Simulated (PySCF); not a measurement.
# A survey of ²⁹Si NMR shifts

- coordinates at the GFN2-xTB level
- shieldings: GIAO PBE0/pcSseg-1
- code: PySCF 2.14
- relativity neglected, averaged over atoms made equivalent by symmetry, fast rotation or ring inversion, single conformer, no solvent

Shieldings were converted by a linear fit to measured shifts: ²⁹Si: δ = 279.94 − 0.822σ (rms 8.9 ppm, 72 shifts, 25.8 ppm with the 6 outliers that the fit left out vs TMS, solution or neat liquid). A few per cent of atoms miss by over 2 rms, more outside the fitted compound classes.

(1) Give the ²⁹Si shifts of `C[SiH](C)C[SiH2]F`, `FC[C@H]1CN[SiH2]N1`, `C[C@@H]1CCC[SiH2][C@@H]1C`, `C[Si@@](F)(Cl)CC(F)(F)F`, `[SiH3]P([SiH3])[SiH2]Cl`.

(2) Order these by ²⁹Si shift, lowest first.
A. C=C[Si]1(SC)CCC1
B. C#CC[C@@](C)([SiH3])SC
C. FC[C@H]1CN[SiH2]N1
D. C=CCOC(=O)C(=O)O[SiH3]
E. CO[C@@H]1[C@@H](CO)[Si@H]1SC

Answers

(1) 
| compound | environment | δ (ppm) |
| --- | --- | --- |
| [CH3:1][SiH:2]([CH3:3])[CH2:4][SiH2:5][F:6] | Si5: silicon bonded to C, F, 2 H | -0.1 |
| [CH3:1][SiH:2]([CH3:3])[CH2:4][SiH2:5][F:6] | Si2: silicon bonded to 3 C, H | -21.9 |
| FC[C@H]1CN[SiH2]N1 | silicon bonded to 2 N, 2 H, in a 5-membered ring | -26.5 |
| C[C@@H]1CCC[SiH2][C@@H]1C | silicon bonded to 2 C, 2 H, in a 6-membered ring | -46.5 |
| C[Si@@](F)(Cl)CC(F)(F)F | silicon bonded to 2 C, Cl, F | 14.3 |
| [SiH3:1][P:2]([SiH3:3])[SiH2:4][Cl:5] | Si4: silicon bonded to Cl, P, 2 H | -20.8 |
| [SiH3:1][P:2]([SiH3:3])[SiH2:4][Cl:5] | Si1/3: silicon bonded to P, 3 H (×2) | -75.7 |

(2) E (-75.1 ppm, silicon bonded to 2 C, S, H, in a 3-membered ring), B (-53.0 ppm, silicon bonded to C, 3 H), D (-36.9 ppm, silicon bonded to O, 3 H), C (-26.5 ppm, silicon bonded to 2 N, 2 H, in a 5-membered ring), A (13.4 ppm, silicon bonded to 3 C, S, in a 4-membered ring).

Cost: 10 timed runs behind this (PBE0/pcSseg-1 NMR shielding; inputs of 13 to 24 atoms) needed 26 s to 2.8 min of wall time each (median 92 s), on one thread of various Arm Neoverse and Intel Xeon processors (where recorded). Some hosts were shared with other jobs.
